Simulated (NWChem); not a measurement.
```csv
,SMILES,formula,geometry optimised at
A,B(C)(C)F,C2H6BF,PBE0/def2-SVP
B,[Zr]([F])([F])([SH])[SH],ZrH2S2F2,PBE0/def2-SVP
C,[F][Sn]([F])([SH])[SH],SnH2S2F2,PBE0/def2-SVP
D,[CH3][Al]([CH3])[F],C2H6AlF,PBE0/def2-SVP
```

Q: Rank by vertical ionisation energy (ΔSCF), lowest first, as NWChem gives it at PBE0/def2-SVP; def2 core potentials past Kr. Flexible species stand in one conformer each, which need not be the lowest.

A: B (9.75 eV), D (10.08 eV), C (10.41 eV), A (10.98 eV)
